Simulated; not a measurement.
Values are calculated unless marked as measured or tabulated.
All-electron atom: the krypton ion Kr3+ in [Ar] 3d10 4s2 4p3. Code: a radial shooting solver on a logarithmic mesh with Libxc functionals. Model: Dirac Kohn-Sham, PBEsol, spin-unpolarised, spherical densities, point nucleus; open shells are shared between the two j in proportion to 2j + 1.

Normalised radial functions P(r) = r R(r) (large component), r in bohr:

r	3p1/2	3p3/2	3d5/2
0.004557	0.0149	0.0105	0.0001
0.005934	0.0230	0.0173	0.0002
0.007665	0.0353	0.0279	0.0003
0.009981	0.0547	0.0451	0.0007
0.013	0.0844	0.0722	0.0015
0.01692	0.1290	0.1135	0.0032
0.02204	0.1938	0.1747	0.0067
0.02846	0.2810	0.2583	0.0134
0.03706	0.3987	0.3730	0.0269
0.04826	0.5395	0.5129	0.0523
0.06284	0.6838	0.6600	0.0986
0.08183	0.7891	0.7737	0.1781
0.1066	0.7879	0.7878	0.3056
0.1376	0.6113	0.6314	0.4858
0.1792	0.2023	0.2435	0.7274
0.2334	-0.3958	-0.3417	0.9952
0.3039	-1.0179	-0.9671	1.2257
0.3957	-1.4240	-1.3941	1.3370
0.5152	-1.4461	-1.4449	1.2716
0.6656	-1.1338	-1.1536	1.0488
0.8667	-0.6733	-0.6990	0.7273
1.128	-0.2944	-0.3128	0.4140
1.469	-0.0896	-0.0979	0.1856
1.913	-0.0173	-0.0196	0.0612
2.491	-0.0019	-0.0022	0.0135
3.218	-0.0001	-0.0001	0.0019
4.191	0.0000	0.0000	0.0001
5.457	0.0000	0.0000	0.0000

3p1/2: eigenvalue -240.65 eV, 1 radial node at r = 0.197 bohr, <r> = 0.533 bohr, 90 % of the charge inside 0.813 bohr. 3p3/2: eigenvalue -232.72 eV, 1 radial node at r = 0.202 bohr, <r> = 0.544 bohr, 90 % of the charge inside 0.829 bohr. 3d5/2: eigenvalue -121.17 eV, 0 radial nodes, <r> = 0.555 bohr, 90 % of the charge inside 0.908 bohr.

Time and hardware: the run behind this took 0.12 s (wall time) on one thread (processor not recorded).
